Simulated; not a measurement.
Ideal-gas functions of `C1=NC[Se]1` at 500 K and 1 bar, from a frequency run at PBE0-D4/def2-TZVP.

Molar mass 120.01 g/mol, point group Cs (symmetry number 1), electronic degeneracy 1, moments of inertia 37.581, 112.375, 146.682 u Å². Harmonic wavenumbers (cm⁻¹, unscaled): 378, 474, 605, 801, 825, 912, 1027, 1117, 1153, 1258, 1437, 1640, 3102, 3175, 3178.

Use S(trans) = R[1.5 ln M + 2.5 ln T − 1.1517]; rotational temperatures θ = 24.2544 K / I; S(rot) = R[ln(√π/σ · √(T³/θAθBθC)) + 1.5]; for each mode x = 1.438777 ν̃/T, S = R[x/(eˣ − 1) − ln(1 − e⁻ˣ)] and H = RT x/(eˣ − 1); 1 cm⁻¹ = 0.0119627 kJ/mol; R = 8.31446 J/(mol·K).

Question: By hand: the entropy, in J/(mol·K).

Answer: Translation 179.3. Rotation: θ = 0.6454, 0.2158, 0.1654 K, giving 110.4. Vibration, mode by mode: 8.01, 6.35, 4.68, 3.00, 2.84, 2.33, 1.79, 1.46, 1.34, 1.05, 0.69, 0.43, 0.01, 0.01, 0.01, in all 34.0. Electronic 0.0. Sum 323.7 J/(mol·K).

Question: By hand: H − E and G − E in kJ/mol, counted from the electronic energy.

Answer: Zero-point energy ½ × 21082 × 0.0119627 = 126.1; thermal vibration 11.3; translation, rotation and pV give 4 RT = 16.6. H − E = 154.0 kJ/mol, and G − E = 154.0 − 500 × 323.7/1000 = -7.9 kJ/mol.

Vibration gives 11 % of the entropy.

Wall times of runs on this molecule (7 atoms): PBE0-D4/def2-TZVP relaxation, 18 s; PBE0-D4/def2-TZVP vibrational analysis, 93 s. They ran on 2 threads of Arm Neoverse V2. The hosts were shared, so the times are rough. The program was a development build.
